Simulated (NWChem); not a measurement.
System: GaNH$_{4}$F$_{2}$; SMILES of its parts N.[F][GaH][F]

```xyz
8

Ga    -0.2483    -0.0006     0.3541
H     -0.4164    -0.0011     1.9093
F     -0.6088     1.4676    -0.5836
F     -0.6028    -1.4701    -0.5838
N      1.8068     0.0041    -0.1960
H      2.5024     0.0050     0.5483
H      1.9315     0.8340    -0.7766
H      1.9349    -0.8245    -0.7778
```
Atoms are numbered in this order, from 1.

Computed with NWChem. All runs use the structure optimised with B3LYP/6-31G* (spherical d). Total energies compare along this basis series because the functional is fixed.

| level | basis functions | energy (Ha) | highest occupied level (eV) | orbital gap (eV) | dipole (D) | relative time |
|---|---|---|---|---|---|---|
| B3LYP/pcseg-1 | 89 | -2181.6121 | -8.72 | 8.31 | 5.91 | 1 |
| B3LYP/aug-pcseg-1 | 141 | -2181.6313 | -8.86 | 7.56 | 5.82 | 3 |
| B3LYP/pcseg-2 | 189 | -2182.0394 | -8.79 | 7.85 | 5.88 | 4 |
| B3LYP/def2-SVP | 94 | -2181.4206 | -8.46 | 8.34 | 5.89 | 1 |

The last column is a rough cost ratio, cheapest run = 1.
